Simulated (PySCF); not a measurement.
All values below come from TPSSh-D3(BJ)/def2-TZVP // BP86-D3(BJ)/def2-SVP (PySCF). Gas-phase values, no solvent. One relaxed conformer stands for a flexible species; it need not be the lowest. 

Reference species: [Zn(OH)(N(CH3)2)] (neutral, multiplicity 1).

```json
{
  "HOMO–LUMO gap": "4.16 eV",
  "mean_distance_from_the_central_atom_to_its_bonded_neighbours": "1.801 Å"
}
```

Changed species: [Zn(OH)2] (0 of 2 OH replaced by N(CH3)2; the reference has 1 of 2 OH replaced by N(CH3)2).

Task: Give the shifts of the HOMO–LUMO gap and mean distance from the central atom to its bonded neighbours.

Result: the HOMO–LUMO gap rises by 1.80 eV, to 5.96 eV; the mean distance from the central atom to its bonded neighbours falls by 0.022 Å, to 1.779 Å.
